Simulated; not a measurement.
Values are calculated unless marked as measured or tabulated.
All-electron atom: Ni5+ in [Ar] 3d5. Code: a radial shooting solver on a logarithmic mesh with Libxc functionals. Model: non-relativistic Kohn-Sham, PBE, spin-polarised, spherical densities, point nucleus; open shells are filled with parallel spins first.

Normalised radial functions P(r) = r R(r), r in bohr:

```
   r/bohr * 2p up, o 2p down, + 3s up (the largest magnitude, 2.09, reaches the edge; | marks zero, & curves that meet)
 0.002254                             &+
 0.002865                             &+
 0.003613                             &+
 0.004557                             & +
 0.005793                             & +
 0.007306                             &  +
 0.009287                             |& +
  0.01171                             |&  +
  0.01477                             |&  +
  0.01878                             | &  +
  0.02368                             |  & +
  0.02986                             |    &
  0.03796                             |    + &
  0.04788                             |   +     &
  0.06038                             | +          &
  0.07676                            +|                 &
   0.0968                         +   |                     &
   0.1231                      +      |                        &
   0.1552                    +        |                          &
   0.1957                    +        |                         &
   0.2488                        +    |                      &
   0.3138                             |+               &
   0.3957                             |       +  &
    0.503                             |     &        +
   0.6344                             | &              +
      0.8                             |&             +
    1.017                             &         +
    1.283                             &     +
     1.63                             & +
    2.056                             &+
    2.593                             &
```

2p up: eigenvalue -933.79 eV, 0 radial nodes, <r> = 0.217 bohr, 90 % of the charge inside 0.355 bohr. 2p down: eigenvalue -930.99 eV, 0 radial nodes, <r> = 0.216 bohr, 90 % of the charge inside 0.353 bohr. 3s up: eigenvalue -197.32 eV, 2 radial nodes at r = 0.0718, 0.304 bohr, <r> = 0.727 bohr, 90 % of the charge inside 1.08 bohr.

Cost: the run behind this needed 0.1 s of wall time on one thread of Arm Neoverse V2. The host was shared, so the time is rough.
